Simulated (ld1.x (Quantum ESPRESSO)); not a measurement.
# Pseudopotential generation for curium (Cm): RRKJ, PW91, fully relativistic.

curium, norm-conserving RRKJ (Kleinman–Bylander form), made with ld1.x (Quantum ESPRESSO) 7.5 (PW91, fully relativistic). Core [Xe] 4f14 5d10 6s2, reference 5f7 6p6 6d1 7s1 7p0 (charge +1). Waves: 7s (bound): rc 2.30 bohr; 6d (bound): rc 2.65 bohr; 5f (bound): rc 1.45 bohr; 6p (bound): rc 2.85 bohr. Local part: the p channel. Core correction: none.

Open shells are filled in proportion to 2j + 1 (rel_dist='average').

All-electron outer shells of the reference configuration (PW91, scalar-relativistic, ld1.x):

```
shell  level (eV)  outermost node (bohr)  outermost maximum (bohr)
   5d     -127.51                   0.40                      0.73
   6s      -62.56                   0.72                      1.23
   6p      -32.43                   0.82                      1.49
   5f      -13.26                   0.40                      0.91
   7s       -9.93                   1.60                      3.11
   6d       -7.89                   0.98                      2.19
   7p       -5.52                   2.03                      4.26
```

(1) Is a potential produced?

Answers

(1) No. ld1.x (Quantum ESPRESSO) 7.5 stopped with "compute_chi: n is too large": the Bessel-function wave could not be built (negative determinant in compute_phi), and the routine for χ then failed on it.

Time and hardware: the calculation behind this lasted 0.31 s of wall time on one thread (processor not recorded).
